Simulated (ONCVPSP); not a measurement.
PBE ONCV dataset for thallium (Tl), scalar-relativistic all-electron reference.

* Element: thallium (Tl)
* Generator: ONCVPSP 4.0.1
* Type: optimised norm-conserving Vanderbilt (ONCV)
* Functional: PBE
* Relativity: scalar-relativistic
* Frozen core: [Xe]
* Valence charge: 27
* Reference configuration: 4f14 5d10 6s2 6p1
* Partial waves: 6s: rc 1.65 bohr, ncon 5, nbas 10, qcut 3.1 1/bohr, 2 projectors, debl 3 Ha; 6p: rc 3.25 bohr, ncon 4, nbas 9, qcut 2.7 1/bohr, 2 projectors, debl 1 Ha; 5d: rc 1.40 bohr, ncon 5, nbas 9, qcut 8 1/bohr, 2 projectors, debl 3.4 Ha; 4f: rc 0.60 bohr, ncon 5, nbas 9, qcut 33.9 1/bohr, 1 projector
* Local potential: polynomial inside 0.45 bohr (lpopt 5, dvloc0 0 Ha)
* Core correction: polynomial model core, fcfact 0.25

All-electron outer shells of the reference configuration (PBE, scalar-relativistic, ld1.x):

| shell | level (eV) | outermost node (bohr) | outermost maximum (bohr) |
| --- | --- | --- | --- |
| 5s | -131.00 | 0.46 | 0.80 |
| 4f | -114.03 | – | 0.36 |
| 5p | -76.10 | 0.50 | 0.91 |
| 5d | -15.49 | 0.53 | 1.11 |
| 6s | -9.55 | 1.04 | 2.08 |
| 6p | -2.37 | 1.23 | 2.91 |

**Question.** Is a potential produced?

**Answer.** No. ONCVPSP 4.0.1 stopped with "optimize: ERROR ps0norm > uunorm, code will stop": the continuity conditions at rc already need more norm inside rc than the all-electron wave has, so norm conservation cannot be met. It happened in the s channel.

The ONCVPSP run behind this lasted 0.66 s of wall time on one thread (processor not recorded).
